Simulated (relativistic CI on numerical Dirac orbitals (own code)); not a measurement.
## Line list: Forbidden lines, Bh XL

These numbers are calculated, not measured: Dirac-Coulomb-Breit CI, KLI orbitals optimised for each configuration, a model potential for QED, unscaled Slater integrals (own radial code, finite nucleus).

CI space (outside the closed core [Kr] 4d10): 4f¹⁴5s²5p⁶, 4f¹⁴5s²5p⁵5d, 4f¹⁴5s²5p⁵5f, 4f¹⁴5s5p⁶5d, 4f¹⁴5s²5p⁵5g, 4f¹⁴5s5p⁶5f, 4f¹⁴5s²5p⁵6s, 4f¹⁴5s5p⁶5g, 4f¹⁴5s²5p⁵6p, 4f¹⁴5s²5p⁵6d, 4f¹⁴5s5p⁶6s, 4f¹³5s²5p⁶5d, 4f¹⁴5s²5p⁵6f, 4f¹⁴5s5p⁶6p, 4f¹⁴5p⁶5d5f, 4f¹⁴5p⁶5d², 4f¹⁴5p⁵5d³, 4f¹⁴5p⁵5d²5f, 4f¹⁴5p⁵5d²5g, 4f¹⁴5p⁵5d²6s, 4f¹⁴5p⁶5f², 4f¹⁴5p⁵5d5f², 4f¹⁴5p⁵5f³, 4f¹⁴5p⁵5f²5g, 4f¹⁴5p⁵5f²6s, 4f¹⁴5p⁶5g², 4f¹⁴5p⁵5d5g², 4f¹⁴5p⁵5f5g², 4f¹⁴5p⁵5g³, 4f¹⁴5p⁵5g²6s. Double excitations out of closed p, d and f shells are left out; levels of such configurations are missing from the list, as are those of other unlisted configurations, and high levels can miss mixing partners. These lack a partner that the ground configuration has and come out too high: 4f¹⁴5s²5p⁵6p, 4f¹⁴5s²5p⁵6d, 4f¹³5s²5p⁶5d, 4f¹⁴5s²5p⁵6f.

```tsv
λ vac (Å)	Lower	Upper	Type	A (s⁻¹)	log gf
20.620	4f¹⁴5s²5p⁵5d ³P°0 [2]	4f¹³5s²5p⁶5d ³F°2 [68]	E2	2.12e+07	-5.17
20.699	4f¹⁴5s²5p⁵5d ³P°1 [3]	4f¹³5s²5p⁶5d ³G°3 [70]	E2	1.85e+07	-5.08
20.761	4f¹⁴5s²5p⁵5d ³F°3 [4]	4f¹³5s²5p⁶5d ³G°3 [70]	E2	2.39e+07	-4.97
21.666	4f¹⁴5s²5p⁵5d ³F°4 [6]	4f¹³5s²5p⁶5d ³G°5 [75]	E2	7.49e+07	-4.24
21.746	4f¹⁴5s²5p⁵5d ³P°0 [2]	4f¹³5s²5p⁶5d ³P°2 [62]	E2	8.70e+07	-4.51
21.766	4f¹⁴5s²5p⁵5d ¹D°2 [7]	4f¹³5s²5p⁶5d ¹F°3 [74]	E2	1.22e+08	-4.22
21.778	4f¹⁴5s²5p⁵5d ³P°1 [3]	4f¹³5s²5p⁶5d ³F°3 [64]	E2	1.11e+08	-4.26
21.807	4f¹⁴5s²5p⁵5d ³F°3 [4]	4f¹³5s²5p⁶5d ³G°4 [65]	E2	5.68e+07	-4.44
21.814	4f¹⁴5s²5p⁵5d ³F°4 [6]	4f¹³5s²5p⁶5d ³H°6 [69]	E2	2.39e+08	-3.65
21.849	4f¹⁴5s²5p⁵5d ³D°2 [5]	4f¹³5s²5p⁶5d ³G°4 [65]	E2	1.60e+08	-3.99
21.867	4f¹⁴5s²5p⁵5d ¹D°2 [7]	4f¹³5s²5p⁶5d ¹D°2 [71]	E2	9.50e+07	-4.47
21.888	4f¹⁴5s²5p⁵5d ³D°2 [5]	4f¹³5s²5p⁶5d ³F°3 [64]	E2	9.18e+07	-4.34
21.915	4f¹⁴5s²5p⁵5d ³D°3 [8]	4f¹³5s²5p⁶5d ³G°5 [75]	E2	1.40e+08	-3.95
21.921	4f¹⁴5s²5p⁵5d ³F°3 [4]	4f¹³5s²5p⁶5d ³H°5 [63]	E2	2.26e+08	-3.75
21.923	4f¹⁴5s²5p⁵5d ³P°1 [3]	4f¹³5s²5p⁶5d ³P°2 [62]	E2	1.01e+08	-4.44
21.934	4f¹⁴5s²5p⁵5d ³D°3 [8]	4f¹³5s²5p⁶5d ¹F°3 [74]	E2	5.50e+07	-4.56
22.035	4f¹⁴5s²5p⁵5d ³D°2 [5]	4f¹³5s²5p⁶5d ³P°2 [62]	E2	2.64e+07	-5.02
22.657	4f¹⁴5s²5p⁵5d ¹P°1 [9]	4f¹³5s²5p⁶5d ¹D°2 [71]	E2	7.69e+07	-4.53
25.245	4f¹⁴5s5p⁶5d ¹D2 [27]	4f¹⁴5p⁶5d² ¹S0 [122]	E2	3.06e+09	-3.53
25.327	4f¹⁴5s5p⁶5d ³D3 [26]	4f¹⁴5p⁶5d² ¹D2 [121]	E2	6.16e+08	-3.53
25.424	4f¹⁴5s5p⁶5d ³D1 [24]	4f¹⁴5p⁶5d² ³P1 [114]	E2	1.28e+09	-3.43
25.458	4f¹⁴5s5p⁶5d ³D3 [26]	4f¹⁴5p⁶5d² ³F4 [120]	E2	1.73e+09	-2.82
25.480	4f¹⁴5s5p⁶5d ³D1 [24]	4f¹⁴5p⁶5d² ³P2 [113]	E2	8.93e+08	-3.36
25.522	4f¹⁴5s5p⁶5d ³D2 [25]	4f¹⁴5p⁶5d² ³P1 [114]	E2	1.63e+08	-4.32
25.578	4f¹⁴5s5p⁶5d ³D2 [25]	4f¹⁴5p⁶5d² ³P2 [113]	E2	4.49e+08	-3.66
25.642	4f¹⁴5s5p⁶5d ¹D2 [27]	4f¹⁴5p⁶5d² ¹D2 [121]	E2	2.25e+09	-2.96
25.650	4f¹⁴5s5p⁶5d ³D1 [24]	4f¹⁴5p⁶5d² ³F3 [112]	E2	5.47e+08	-3.42
25.749	4f¹⁴5s5p⁶5d ³D2 [25]	4f¹⁴5p⁶5d² ³F3 [112]	E2	9.41e+08	-3.18
25.776	4f¹⁴5s5p⁶5d ¹D2 [27]	4f¹⁴5p⁶5d² ³F4 [120]	E2	1.17e+09	-2.98
27.083	4f¹⁴5s5p⁶5d ³D2 [25]	4f¹⁴5p⁶5d² ³P0 [111]	E2	2.11e+09	-3.63
27.084	4f¹⁴5s5p⁶5d ³D3 [26]	4f¹⁴5p⁶5d² ³P1 [114]	E2	9.81e+08	-3.49
27.148	4f¹⁴5s5p⁶5d ³D3 [26]	4f¹⁴5p⁶5d² ³P2 [113]	E2	8.06e+08	-3.35
27.341	4f¹⁴5s5p⁶5d ³D3 [26]	4f¹⁴5p⁶5d² ³F3 [112]	E2	5.99e+08	-3.33
27.395	4f¹⁴5s5p⁶5d ³D1 [24]	4f¹⁴5p⁶5d² ³F2 [110]	E2	6.55e+08	-3.43
27.508	4f¹⁴5s5p⁶5d ³D2 [25]	4f¹⁴5p⁶5d² ³F2 [110]	E2	1.31e+09	-3.13
27.510	4f¹⁴5s5p⁶5d ¹D2 [27]	4f¹⁴5p⁶5d² ³P2 [113]	E2	2.96e+08	-3.77
27.708	4f¹⁴5s5p⁶5d ¹D2 [27]	4f¹⁴5p⁶5d² ³F3 [112]	E2	2.78e+08	-3.65
40.876	4f¹⁴5s²5p⁵5d ³P°0 [2]	4f¹⁴5s²5p⁵6s ³P°2 [22]	E2	3.20e+07	-4.40
41.506	4f¹⁴5s²5p⁵5d ³P°1 [3]	4f¹⁴5s²5p⁵6s ³P°2 [22]	E2	8.87e+07	-3.94
41.753	4f¹⁴5s²5p⁵5d ³F°3 [4]	4f¹⁴5s²5p⁵6s ³P°2 [22]	E2	8.77e+07	-3.94
41.908	4f¹⁴5s²5p⁵5d ³D°2 [5]	4f¹⁴5s²5p⁵6s ³P°2 [22]	E2	1.05e+08	-3.86
46.225	4f¹⁴5s²5p⁵5d ³F°4 [6]	4f¹⁴5s²5p⁵6s ³P°2 [22]	E2	1.93e+08	-3.51
47.372	4f¹⁴5s²5p⁵5d ³D°3 [8]	4f¹⁴5s²5p⁵6s ³P°2 [22]	E2	7.41e+07	-3.90
64.328	4f¹⁴5s²5p⁵5d ³F°4 [6]	4f¹⁴5s²5p⁵5d ³F°3 [14]	M1	3.62e+07	-3.80
66.288	4f¹⁴5s²5p⁵5d ³F°3 [4]	4f¹⁴5s²5p⁵5d ³F°2 [10]	M1	3.78e+07	-3.91
```

Terms are leading LS components. Brackets give the number of a level in order of energy, since labels repeat. The list gives strong lines, with weight on those to low levels, among the lowest 400 of 5922 levels, so that lines to higher ones, which can be the strongest, are missing. Levels whose partners in the same complex of configurations lie outside the list can be far off, and so can their lines. Rates are taken at the computed energies, electric ones in the length gauge.

At this charge energies of transitions that change n are usually good to better than 1 %, and those within a shell (Δn = 0) to a few per cent.

LS names give the leading component of a level, which can be under half, so a name can repeat, a term be missing and a line seem to break the LS rules.

The calculation behind this needed 9.7 s of wall time on one thread of Intel Xeon Platinum 8488C (Sapphire Rapids). The host was shared, so the time is rough.
